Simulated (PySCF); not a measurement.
Checking a proposed structure

A compound C6H12O2Si gives the data below (simulated from a calculation) and was assigned the structure `C[C@@H]1C[C@@](C)(C(=O)O)[SiH2]1`.

13C{1H} NMR (computed): δ 212.3 (C), 54.3 (CH3), 28.9 (C), 25.0 (CH2), 16.6 (CH3), 10.3 (CH2).

1H NMR (300 MHz, computed): δ 4.97 (t, 2H), 3.81 (s, 3H), 2.27 (q, 2H), 1.20 (t, 2H), 1.14 (t, 3H).

[PySCF 2.14: GFN2-xTB geometry; shieldings: GIAO PBE0/pcSseg-1; no solvent model; single conformer; averaged over atoms made equivalent by symmetry, fast rotation or ring inversion; relativity neglected]

Referencing at the same level of theory: 1H (σ = 31.72 ppm), 13C (σ = 186.93 ppm) against TMS.

(1) Compare with the shifts computed for the proposed structure, pairing carbons in order of shift.

(2) Which isomer fits?

Answers

(1) Atoms are numbered as in `[CH3:1][C@@H:2]1[CH2:3][C@@:4]([CH3:5])([C:6](=[O:7])[OH:8])[SiH2:9]1`. Each H is labelled by its parent atom.

| atom | computed for proposal | given list | difference |
| --- | --- | --- | --- |
| C6 | 182.4 | 212.3 | -29.9 |
| C3 | 41.7 | 54.3 | -12.6 |
| C4 | 34.7 | 28.9 | +5.8 |
| C5 | 23.9 | 25.0 | -1.1 |
| C1 | 22.3 | 16.6 | +5.7 |
| C2 | 19.1 | 10.3 | +8.8 |

The rms difference is 14.1 ppm and the largest -29.9 ppm at C6 (carboxylic acid carbon). The carbon types in order of shift don't match either: C, CH2, C, CH3, CH3, CH for the proposal against C, CH3, C, CH2, CH3, CH2 in the data. The proposal doesn't fit.

(2) `InChI=1S/C6H12O2Si/c1-3-6(4-7)5-9-8-2/h3,5,9H2,1-2H3`.

1. Carbon types of the structure: 2 × C, 2 × CH2, 2 × CH3, leaving 2 H on heteroatoms.
2. δC 212.3: central carbon of a ketene.
3. δC 25.0: allylic sp3 CH2; a saturated carbon with 2 carbon neighbours and no heteroatom attached.
4. δC 10.3: allylic sp3 CH2 bonded to Si; an electropositive neighbour leaves it electron-rich and shielded.
5. δH 2.27: hydrogen on an allylic sp3 CH2; allylic position.

The shifts were computed for this structure.

Shifts are as computed. Against solution values, carbons near 30 ppm lie about +3 ppm off and those near 130 ppm about +5 ppm. Of 1309 compounds with measured shifts, 239 miss one by over three times the rms of a fit or turn the order of signals round; such compounds aren't used in these exercises. Multiplicities follow the n + 1 count of equivalent neighbours, as no J values were calculated; m marks all less simple cases, F and P coupling included.

Of two timed runs behind this (PBE0/pcSseg-1 NMR shielding; inputs of 21 atoms), the shorter needed 55 s of wall time and the longer 86 s, on one thread of Arm Neoverse N1 or Arm Neoverse V1. The hosts were shared, so the times are rough.
